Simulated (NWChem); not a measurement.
```csv
,SMILES,formula,geometry optimised at
A,[ZrH3][NH2],ZrNH5,PBE0/def2-SVP
B,[SiH2](O[SiH2]O)F,Si2H5O2F,PBE0/def2-SVP
C,[NH]=[Nb]([OH])([F])[F],NbNH2OF2,PBE-D3(BJ)/def2-SVP
D,F[SiH]1CCC1,C3H7FSi,B3LYP/6-31G* (spherical d)
```

Problem. Rank by dipole moment, lowest first, as NWChem gives it at B3LYP/def2-SVP; def2 core potentials past Kr. Flexible species stand in one conformer each, which need not be the lowest.

Solution. B (1.03 D), D (1.59 D), A (2.45 D), C (2.86 D)
